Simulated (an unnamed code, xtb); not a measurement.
One start relaxed at several levels (xtb for GFN2-xTB, else the unnamed code in def2-TZVP; correlated levels with the program's default frozen cores; the unnamed code runs restricted): H4O2Si2, drawn as O=[Si](O)[SiH3].

```xyz
8

Si     0.1773    -1.0135     0.6592
O     -1.7124     1.6936     0.5865
O      0.1697     1.6040    -1.5648
Si    -0.6439     0.8693    -0.2177
H      1.2576    -0.6835     1.6006
H     -0.8925    -1.7297     1.3699
H      0.7072    -1.8628    -0.4178
H      0.9372     1.1227    -2.0157
```
Charge 0, spin multiplicity 1.

MP2 started from a stationary point reached with PBE/def2-TZVP. Bonds are judged by distance (1.2 times the sum of covalent radii, 1.32 for bridging hydrogen, 1.5 where pieces are held stiffly; atoms across a flat four-ring of two O, N, S or halogen bridges, and doubly bridged s-block atoms, are not joined).

| level | first stationary point | lowering from it (kcal/mol) | final structure | point group | O–Si bonds (Å) | Si–Si bonds (Å) | O–H bonds (Å) | lowest mode (cm⁻¹) | rough cost (core-s, shared machine) |
|---|---|---|---|---|---|---|---|---|---|
| GFN2-xTB | very flat minimum (lowest mode 9i cm⁻¹; its symmetry is not resolved) | 0.0 | same bonds | C1 | 1.507 to 1.620 | 2.288 | 0.953 | 9i | - |
| PBE | minimum | 0.0 | same bonds | Cs | 1.533 to 1.647 | 2.354 | 0.972 | 42 | 200 |
| PBE0 | minimum | 0.0 | same bonds | Cs | 1.513 to 1.625 | 2.344 | 0.960 | 43 | 300 |
| MP2 | minimum | 0.0 | same bonds | Cs | 1.528 to 1.632 | 2.351 | 0.965 | 47 | 600 (from a pre-relaxed start) |

GFN2-xTB: Another start of this set ends 43.8 kcal/mol lower at this level (O1[SiH2]O[SiH2]1; D2h).
PBE: Another start of this set ends 49.5 kcal/mol lower at this level (O1[SiH2]O[SiH2]1; D2h).
PBE0: Another start of this set ends 57.2 kcal/mol lower at this level (O1[SiH2]O[SiH2]1; D2h).
MP2: Another start of this set ends 62.2 kcal/mol lower at this level (O1[SiH2]O[SiH2]1; D2h).
